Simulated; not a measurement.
The cluster Al5O9H3. Total charge 0; singlet. Geometry r2SCAN-D4/def2-SVP, basis def2-TZVP.

```xyz
17

Al    1.416   -1.995   -1.615
Al   -1.061    0.309    2.239
Al   -1.107    2.781    0.274
Al   -0.310   -1.713    0.829
Al    0.975    0.757   -0.395
O     2.103   -2.976   -2.792
O    -1.740    1.627    1.333
O     1.704   -0.321   -1.490
O    -0.289   -2.360   -0.910
O    -1.818    4.289   -0.023
O     0.468   -0.123    1.024
O    -1.569   -1.389    1.896
O     0.346    2.314   -0.554
O     0.915   -2.834    0.018
H    -1.460    4.941   -0.630
H     2.005   -3.922   -2.920
H    -0.577    0.616    3.715
```

```json
{"run": "A", "HOMO (eV)": "-6.98", "LUMO (eV)": "-4.11"}
{"run": "B", "HOMO (eV)": "-6.65", "LUMO (eV)": "-4.64"}
{"run": "C", "HOMO (eV)": "-6.94", "LUMO (eV)": "-4.41"}
{"run": "D", "HOMO (eV)": "-7.99", "LUMO (eV)": "-3.20"}
```

Another isomer (singlet) lies 4.35 eV lower at PBE0-D4/def2-TZVP; other spin states weren't run for this one.

**Question.** The runs used B97M-V, PBE, PBE0, r2SCAN. Estimate which is which.

**Answer.** A B97M-V (0 % exact exchange); B PBE (0 % exact exchange); C r2SCAN (0 % exact exchange); D PBE0 (25 % exact exchange). Exact exchange lowers occupied and raises empty levels; among semilocal functionals meta-GGAs tend to open the gap a little, and such runs are hard to tell apart. The gap grows from 2.01 eV (PBE) to 4.79 eV (PBE0). The restricted singlet is unstable towards broken spin symmetry in Hartree–Fock (as tested in another run); at B97M-V/def2-TZVP, PBE-D4/def2-TZVP, r2SCAN-D4/def2-TZVP, PBE0-D4/def2-TZVP this wasn't settled.

Wall times with 17 atoms in the input: PBE-D4/def2-TZVP single point, 20 s; r2SCAN-D4/def2-TZVP single point, 30 s; PBE0-D4/def2-TZVP single point, 54 s; B97M-V/def2-TZVP single point, 55 s. They ran on 4 threads of Arm Neoverse V1. Launch command: `dft run in.yaml --threads 4 --pin off --events-out ev --progress --plain --max-ram 9574MiB`. This isn't a like-for-like benchmark. The hosts were shared, and the program was a development build.
